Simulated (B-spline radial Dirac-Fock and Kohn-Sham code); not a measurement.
# Elastic scattering of 2.07 keV electrons by atomic lawrencium

The computed values come from a B-spline atomic structure program: relativistic (Dirac) partial waves in the static field of the Dirac-Fock atom with Furness-McCarthy exchange, without polarisation or absorption potentials.

Input of the calculation (task.json; shells as n, l, electrons):

```json
{"items": [{
  "Z": 103,
  "q": 0,
  "cfg": [[1, 0, 2], [2, 0, 2], [2, 1, 6], [3, 0, 2], [3, 1, 6], [3, 2, 10], [4, 0, 2], [4, 1, 6], [4, 2, 10], [4, 3, 14], [5, 0, 2], [5, 1, 6], [5, 2, 10], [5, 3, 14], [6, 0, 2], [6, 1, 6], [7, 0, 2], [7, 1, 1]],
  "A": 266,
  "rrms": 5.9465,
  "do": "elastic",
  "energies": [[2070.0, 0]],
  "theta": [0, 10, 20, 30, 40, 50, 60, 70, 80, 90, 100, 110, 120, 130, 140, 150, 160, 170, 180]
}]}
```

Command: `python xray2_run.py task.json out`

| θ (°) | dσ/dΩ (a₀²/sr) | Sherman function |
| --- | --- | --- |
| 0 | 501 | 0.000 |
| 10 | 12.5 | -0.003 |
| 20 | 1.69 | 0.004 |
| 30 | 0.647 | 0.045 |
| 40 | 0.302 | 0.001 |
| 50 | 0.158 | -0.146 |
| 60 | 0.119 | -0.090 |
| 70 | 0.115 | 0.140 |
| 80 | 0.0821 | 0.304 |
| 90 | 0.0277 | 0.316 |
| 100 | 0.0215 | -0.614 |
| 110 | 0.0870 | -0.225 |
| 120 | 0.142 | -0.058 |
| 130 | 0.0995 | 0.046 |
| 140 | 0.0117 | 0.239 |
| 150 | 0.0502 | -0.253 |
| 160 | 0.308 | -0.083 |
| 170 | 0.651 | -0.033 |
| 180 | 0.810 | 0.000 |

Problem. What integrated cross sections go with this distribution?

Solution. The total elastic cross section is 9.38 a₀², the first transport cross section 1.51 a₀² and the second, weighted with (3/2) sin²θ, 1.49 a₀². The mean deflection is ⟨1 − cos θ⟩ = 0.161, and 6.7 % of the collisions scatter beyond 90°.

On this grid of angles the cross section has minima near 100°, 140°.
